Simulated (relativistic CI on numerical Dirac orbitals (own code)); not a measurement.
Bk30+: q coefficients and field-shift factors

Computed by Dirac-Coulomb-Breit CI, KLI orbitals optimised for each configuration, derivatives by finite differences, unscaled Slater integrals, QED left out (own radial code, finite nucleus).

Configurations in the expansion (outside the closed core [Kr] 4d10 4f14): 5s²5p⁵, 5s5p⁶, 5s²5p⁴5d, 5s5p⁵5d, 5s²5p⁴5f, 5s5p⁵5f. Double excitations out of closed p, d and f shells are left out; levels of such configurations are missing from the list, as are those of other unlisted configurations, and high levels can miss mixing partners.

With x = (α/α₀)² − 1 an excitation energy changes as ω = ω₀ + qx; K = 2q/ω₀ is the relative enhancement. Terms are leading LS components, so labels can repeat. The field-shift factor is F = δν/δ⟨r²⟩ for the transition from the lowest level.

Lowest level 5s²5p⁵ ²P°3/2.

```csv
Level,ω₀ (cm⁻¹),q (cm⁻¹),F (GHz/fm²)
5s²5p⁵ ²P°1/2,773735,1.139e+06,-791
5s²5p⁴5d ⁴D3/2,927732,47050,65.1
5s²5p⁴5d ⁴D5/2,942129,55190,64.4
5s²5p⁴5d ⁴P1/2,945369,59820,17.1
5s²5p⁴5d ²F7/2,955027,48650,63
5s²5p⁴5d ²D3/2,1003186,53550,65.9
5s²5p⁴5d ²F7/2,1067320,186000,79.8
5s²5p⁴5d ⁴F9/2,1071919,185200,79.3
5s²5p⁴5d ²P1/2,1092410,235100,-179
5s²5p⁴5d ²D5/2,1148092,187400,85.7
5s²5p⁴5d ²P3/2,1183244,200000,72.4
5s²5p⁴5d ²D5/2,1204653,206800,61.6
5s5p⁶ ²S1/2,1457239,1.242e+06,-4980
```

At this charge energies of transitions that change n are usually good to better than 1 %, and those within a shell (Δn = 0) to a few per cent.

Problem. Which transition from the lowest level has the largest |K|?

Solution. 5s²5p⁵ ²P°1/2 at 773735 cm⁻¹, K = 2.94.
